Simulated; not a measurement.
Reactions of `COC1=CC1`.

Calculated with an electronic-structure code (gas phase, PBE0-D4/def2-TZVP geometries, no zero-point term in ΔE). CCSD(T)/CBS adds triple-zeta CCSD(T) − MP2 to the extrapolated MP2 energy (def2 sets, frozen cores). This one scheme is used for every species. Elements past krypton have def2 core potentials. For Sn outer-core shells are correlated without core-valence functions, which leaves a few kJ/mol of doubt a bond. One conformer a species, not always the lowest.

Question: Order these by ΔE at CCSD(T)/CBS, lowest first. (Estimate.)
A. `COC1=CC1` + NH₃ → `NC1=CC1` + CH₃OH
B. `COC1=CC1` + `[OH][SnH]([OH])[OH]` → `C[O][SnH]([OH])[OH]` + `OC1=CC1`
C. `COC1=CC1` → `C=C(C)C=O`

Answer: C (-56.5 kcal/mol), A (-2.4 kcal/mol), B (+5.0 kcal/mol).

Largest T1 diagnostic: 0.014, for `[OH][SnH]([OH])[OH]`.

Wall times of runs on species here: PBE0-D4/def2-TZVP vibrational analysis (7 runs), 7.5 s to 2 min each. They ran on 2 to 4 threads of various AMD EPYC, Arm Neoverse and Intel Xeon processors (where recorded). Some shared hosts; development build.
